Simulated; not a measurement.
Species: Os+. Configuration: [Xe] 4f14 5d6 6s1. All-electron calculation, Dirac Kohn-Sham, PBE, spin-unpolarised, spherical densities, point nucleus; open shells fill j = l - 1/2 first. Program: a radial shooting solver on a logarithmic mesh with Libxc functionals.

Unscreened Slater integrals over Kohn-Sham orbitals (cm^-1). Large and small components are both included.

| integral | value |
|---|---|
| F0(6s1/2,6s1/2) | 70954 |
| F0(6s1/2,5d5/2) | 82457 |
| G2(6s1/2,5d5/2) | 23203 |
| F0(6s1/2,5d3/2) | 83172 |
| G2(6s1/2,5d3/2) | 21625 |
| F0(6s1/2,5p3/2) | 88116 |
| G1(6s1/2,5p3/2) | 7185.5 |
| F0(5d5/2,5d5/2) | 111420 |
| F2(5d5/2,5d5/2) | 56613 |
| F4(5d5/2,5d5/2) | 36990 |
| F0(5d5/2,5d3/2) | 113520 |
| F2(5d5/2,5d3/2) | 57706 |
| G2(5d5/2,5d3/2) | 57640 |
| G4(5d5/2,5d3/2) | 37698 |
| F0(5d5/2,5p3/2) | 130430 |
| F2(5d5/2,5p3/2) | 62405 |
| G1(5d5/2,5p3/2) | 74054 |
| G3(5d5/2,5p3/2) | 45472 |
| F0(5d3/2,5d3/2) | 115750 |
| F2(5d3/2,5d3/2) | 58970 |
| F0(5d3/2,5p3/2) | 133880 |
| F2(5d3/2,5p3/2) | 65261 |
| G1(5d3/2,5p3/2) | 78916 |
| G3(5d3/2,5p3/2) | 48470 |
| F0(5p3/2,5p3/2) | 164420 |
| F2(5p3/2,5p3/2) | 88457 |

Run time: the run behind this took 0.28 s (wall time) on one thread (processor not recorded).
